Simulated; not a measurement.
Reactions of CH₅AlOSiTe, SMILES `C[SiH]1[O][Al]1[TeH]`.

Isolated molecules relaxed with PBE0-D4/def2-TZVP; ΔE leaves out vibrations. CCSD(T)/CBS is the MP2 limit (def2-TZVPP, def2-QZVPP) plus CCSD(T) − MP2 in def2-TZVPP, frozen cores. This one scheme is used for every species, atoms too. DFT in def2-TZVPP. No spin–orbit coupling; open shells (•) take unrestricted orbitals. Spin–orbit coupling would lower the free atoms: a little for Al, C, O, Si; strongly for Te. Elements past krypton have def2 core potentials. Bonds to Te are less sure, by a few kJ/mol each and by 10 to 20 or more in all where they break to atoms, as the def2 sets lack core-valence functions. Each species was taken in one conformer, which may not be the lowest.

```csv
reaction,CCSD(T)/CBS(def2) (kJ/mol)
`C[SiH]1[O][Al]1[TeH]` + `BSC` → `CSB[TeH]` + `C[SiH]1[O][AlH]1`,?
`C[SiH]1[O][Al]1[TeH]` + silanol → `O[SiH2][TeH]` + `C[SiH]1[O][AlH]1`,59
`C[SiH]1[O][Al]1[TeH]` → `[TeH]C1[O][AlH][SiH2]1`,252
`C[SiH]1[O][Al]1[TeH]` + `C=NC` → `C=NC[TeH]` + `C[SiH]1[O][AlH]1`,154
`C[SiH]1[O][Al]1[TeH]` + PH₃ → `P[TeH]` + `C[SiH]1[O][AlH]1`,?
`C[SiH]1[O][Al]1[TeH]` + H₂ → `C[SiH]1[O][AlH]1` + H₂Te,108
`C[SiH]1[O][Al]1[TeH]` → Al• + C• + 5 H• + O• + Si• + Te•,3375
`C[SiH]1[O][Al]1[TeH]` + `[CH3][AlH2]` → `[CH3][AlH][TeH]` + `C[SiH]1[O][AlH]1`,?
`C[SiH]1[O][Al]1[TeH]` + `FC1CO1` → `FC1([TeH])CO1` + `C[SiH]1[O][AlH]1`,172
`C[SiH]1[O][Al]1[TeH]` + H₂O → `C[SiH]1[O][Al]1[OH]` + H₂Te,-5
```

Problem. Fill in the missing values. (An estimate is asked.)

Solution. The program gave: `C[SiH]1[O][Al]1[TeH]` + `BSC` → `CSB[TeH]` + `C[SiH]1[O][AlH]1`: +65.5 kJ/mol; `C[SiH]1[O][Al]1[TeH]` + PH₃ → `P[TeH]` + `C[SiH]1[O][AlH]1`: +93.4 kJ/mol; `C[SiH]1[O][Al]1[TeH]` + `[CH3][AlH2]` → `[CH3][AlH][TeH]` + `C[SiH]1[O][AlH]1`: -7.6 kJ/mol.

Largest T1 diagnostic: 0.018, for Al•.

Wall-clock times of runs on species here (2 to 10 atoms): PBE0-D4/def2-TZVPP single point (19 runs), 0.05 to 4.9 s each; MP2/def2-QZVPP single point (14 runs), 4.3 to 32 s each; PBE0-D4/def2-TZVP relaxation (19 runs), 0.15 to 71 s each; PBE0-D4/def2-TZVP vibrational analysis (15 runs), 0.15 s to 2.3 min each. They ran on 2 to 4 threads of various Arm Neoverse and Intel Xeon processors (where recorded). Some hosts were shared with other jobs. The program was a development build.
